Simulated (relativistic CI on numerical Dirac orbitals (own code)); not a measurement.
## Ac⁴⁸⁺: sensitivity of the levels to the model

Base calculation: Dirac-Coulomb-Breit CI, KLI orbitals optimised for each configuration, a model potential for QED, unscaled Slater integrals.

CI space (outside the closed core [Ar] 3d10): 4s²4p⁶4d⁵, 4s²4p⁶4d⁴4f, 4s²4p⁵4d⁶, 4s²4p⁵4d⁵4f, 4s4p⁶4d⁶, 4s4p⁶4d⁵4f, 4s²4p⁶4d⁴5s, 4s²4p⁶4d³4f5s, 4s²4p⁶4d⁴5p, 4s²4p⁶4d⁴5d, 4s²4p⁵4d⁵5s, 4p⁶4d⁶4f, 4s²4p⁶4d⁴5f, 4s²4p⁶4d³5s5p, 4s4p⁶4d⁴4f5s, 4s²4p⁶4d⁴5g, 4s²4p⁶4d⁴6s, 4p⁶4d⁷, 4p⁵4d⁸, 4p⁵4d⁷4f, 4s²4p⁶4d³5s², 4s²4p⁶4d²4f5s², 4s²4p⁵4d³4f5s², 4s4p⁶4d³4f5s². Double excitations out of closed p, d and f shells are left out; levels of such configurations are missing from the list, as are those of other unlisted configurations, and high levels can miss mixing partners. These lack a partner that the ground configuration has and come out too high: 4s²4p⁵4d⁵5s.

Variants: (1) Breit term removed; (2) configuration mixing switched off. Shifts of the energy above 4s²4p⁶4d⁵ ²D5/2, in cm⁻¹, for the lowest level and the first level of each name with at least 55 % of one term (blank where a level changes its place among those of its configuration and J or its character, or is not in the variant):

```
           Level    Base    Δ(1)   Δ(2)
 4s²4p⁶4d⁵ ²D5/2       0       0      0
 4s²4p⁶4d⁵ ²D3/2  525373   +6565  -3633
 4s²4p⁶4d⁵ ⁴G9/2  748959  +16069  +5335
4s²4p⁶4d⁵ ²I13/2  764324  +18873  +7849
 4s²4p⁶4d⁵ ⁴D1/2  768905  +13412  +3049
 4s²4p⁶4d⁵ ²G7/2  815273  +16028  +5319
 4s²4p⁶4d⁵ ⁴F5/2  826674  +13737   -764
 4s²4p⁶4d⁵ ²P3/2  955590  +13509  +1766
```

At this charge energies of transitions that change n are usually good to better than 1 %, and those within a shell (Δn = 0) to a few per cent.

Ionisation energy from the two ground configurations alone: base 2639.74 eV; Breit term removed 2641.06 eV. The NIST ASD value (theoretical) is 2639 eV.

LS names give the leading component of a level, which can be under half, so a name can repeat, a term be missing and a line seem to break the LS rules.

Time and hardware: 3 timed runs behind this took 14 to 17 s of wall time each, on one thread of Intel Xeon Platinum 8375C (Ice Lake). The hosts were shared with other jobs, which can slow a run.
